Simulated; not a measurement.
Reactions of CH$_{5}$BrOSi (`O[SiH2]CBr`).

Isolated molecules relaxed with PBE0-D4/def2-TZVP; ΔE leaves out vibrations. CCSD(T)/CBS adds triple-zeta CCSD(T) − MP2 to the extrapolated MP2 energy (def2 sets, frozen cores). This one scheme is used for every species. Double bonds are as drawn, so ΔE can hold a change between cis and trans. Elements past krypton have def2 core potentials. For Br, Ga, Sn outer-core shells are correlated without core-valence functions, which leaves a few kJ/mol of doubt a bond. Scalar relativity is left out up to krypton. One conformer a species, not always the lowest. Close contacts that the SMILES don't draw, and that count in the energies: Br···B 2.47 Å in `CBCBr`.

| reaction | MP2/CBS(def2) (kJ/mol) |
| --- | --- |
| `O[SiH2]CBr` + `BN` → `BN[SiH2]O` + `CBr` | -58 |
| `O[SiH2]CBr` + `N[SiH](O)O` → `O[SiH2]N[SiH](O)O` + `CBr` | -80 |
| `O[SiH2]CBr` + `NB1C[SiH2]1` → `N[SiH](O)CBr` + `B1C[SiH2]1` | 54 |
| `O[SiH2]CBr` + `C[SiH3]` → `C[SiH2]CBr` + `O[SiH3]` | 4 |
| `O[SiH2]CBr` + HBr → `BrCBr` + `O[SiH3]` | 72 |
| `O[SiH2]CBr` + `[SiH3][SnH3]` → `O[SiH2][SnH2][SiH3]` + `CBr` | -21 |
| `O[SiH2]CBr` + `CB/C=C/Cl` → `O[SiH2]/C=C/Cl` + `CBCBr` | 4 |
| `O[SiH2]CBr` + `F[SiH3]` → `O[SiH2][SiH2]F` + `CBr` | 28 |
| `O[SiH2]CBr` + `[NH2][GaH][OH]` → `[NH2][GaH][O][SiH2]O` + `CBr` | -133 |

Give the CCSD(T)/CBS values in the same order. (An estimate is asked.)

The program gave: -57, -80, 56, 5, 74, -21, 5, 20, -134 kJ/mol.

Largest T1 diagnostic: 0.014, for `[NH2][GaH][OH]`.

Wall-clock times of runs on species here (2 to 13 atoms): PBE0-D4/def2-TZVP relaxation (23 runs), 2.5 to 61 s each on 2 to 4 threads, plus one NVIDIA H100 GPU for 2 of the runs; PBE0-D4/def2-TZVP vibrational analysis (16 runs), 3.5 s to 2.5 min each on 2 to 4 threads, plus one NVIDIA H100 GPU for one of the runs. They ran on various AMD EPYC, Arm Neoverse and Intel Xeon processors (where recorded). Some hosts and some GPUs were shared, so the times are rough. The program was a development build.
